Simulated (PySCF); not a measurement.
CH9NSi3.
Numbering: `[SiH3:1][Si@H:2]1[CH2:3][NH:4][SiH2:5]1` (hydrogens: H6, H7, H8 on Si1; H9 on Si2; H10, H11 on C3; H12 on N4; H13, H14 on Si5)

Method used: PySCF 2.14.0, PBE0-D3(BJ)/def2-SVP geometry optimisation, gas phase.

**Question.** List the bond lengths, angles and torsions at this level.

**Answer.** 
```json
{"bond": "Si1–Si2", "length (Å)": "2.337"}
{"bond": "Si2–C3", "length (Å)": "1.937"}
{"bond": "C3–N4", "length (Å)": "1.459"}
{"bond": "N4–Si5", "length (Å)": "1.743"}
{"bond": "Si2–Si5", "length (Å)": "2.335"}
{"bond": "Si1–H6, Si1–H7, Si1–H8", "length (Å)": "1.496"}
{"bond": "Si2–H9", "length (Å)": "1.496"}
{"bond": "C3–H10", "length (Å)": "1.107"}
{"bond": "C3–H11", "length (Å)": "1.107"}
{"bond": "N4–H12", "length (Å)": "1.014"}
{"bond": "Si5–H13", "length (Å)": "1.501"}
{"bond": "Si5–H14", "length (Å)": "1.500"}
```

Bonds in one row agree within 0.01 Å and their mean is given. A selection of angles:
```json
{"angle": "Si2–Si1–H6", "degrees": "111.4"}
{"angle": "Si2–Si1–H8", "degrees": "108.8"}
{"angle": "H6–Si1–H7", "degrees": "108.3"}
{"angle": "H7–Si1–H8", "degrees": "108.8"}
{"angle": "Si1–Si2–C3", "degrees": "113.2"}
{"angle": "Si1–Si2–Si5", "degrees": "117.1"}
{"angle": "Si1–Si2–H9", "degrees": "111.6"}
{"angle": "C3–Si2–Si5", "degrees": "75.5"}
{"angle": "C3–Si2–H9", "degrees": "114.8"}
{"angle": "Si5–Si2–H9", "degrees": "120.0"}
{"angle": "Si2–C3–N4", "degrees": "97.3"}
{"angle": "Si2–C3–H10", "degrees": "111.8"}
{"angle": "Si2–C3–H11", "degrees": "113.1"}
{"angle": "N4–C3–H10", "degrees": "113.9"}
{"angle": "N4–C3–H11", "degrees": "113.4"}
{"angle": "H10–C3–H11", "degrees": "107.3"}
{"angle": "C3–N4–Si5", "degrees": "110.4"}
{"angle": "C3–N4–H12", "degrees": "118.7"}
{"angle": "Si5–N4–H12", "degrees": "130.8"}
{"angle": "N4–Si5–H13", "degrees": "116.4"}
{"angle": "N4–Si5–H14", "degrees": "115.6"}
{"angle": "Si2–Si5–N4", "degrees": "76.6"}
{"angle": "Si2–Si5–H13", "degrees": "119.9"}
{"angle": "Si2–Si5–H14", "degrees": "120.2"}
{"angle": "H13–Si5–H14", "degrees": "106.1"}
```

Torsions: Si1–Si2–C3–N4 110° (anticlinal); Si2–C3–N4–Si5 5° (synperiplanar); C3–N4–Si5–Si2 -4° (synperiplanar); Si1–Si2–Si5–N4 -106° (anticlinal).

Si1 (SiH3 silicon) is tetrahedral (angles from 108.3° to 111.4°). Si5 (SiH2 silicon) has angles from 76.6° to 120.2°. Si2 (SiH silicon) has angles from 75.5° to 120.0°. The 4-membered ring Si2–C3–N4–Si5 has internal angles of 75.5° to 110.4° (sum 360°, against 360° for a flat polygon); it is almost planar, 0.03 Å rms from its mean plane, widest ring torsion 5°. N4 (silicon-bound nitrogen) is planar (angles 130.8°, 118.7° and 110.4°, sum 359.9°, 0.02 Å off the plane of its three neighbours).

Point group: C1 (no symmetry element, even within 0.4 Å). No frequency check.

Time and hardware: the PBE0-D3(BJ)/def2-SVP geometry optimisation behind this (14 atoms in its input) took 89 s of wall time on one thread of Arm Neoverse V1, with a peak memory of 0.59 GiB. The host was shared with other jobs, which can slow a run.
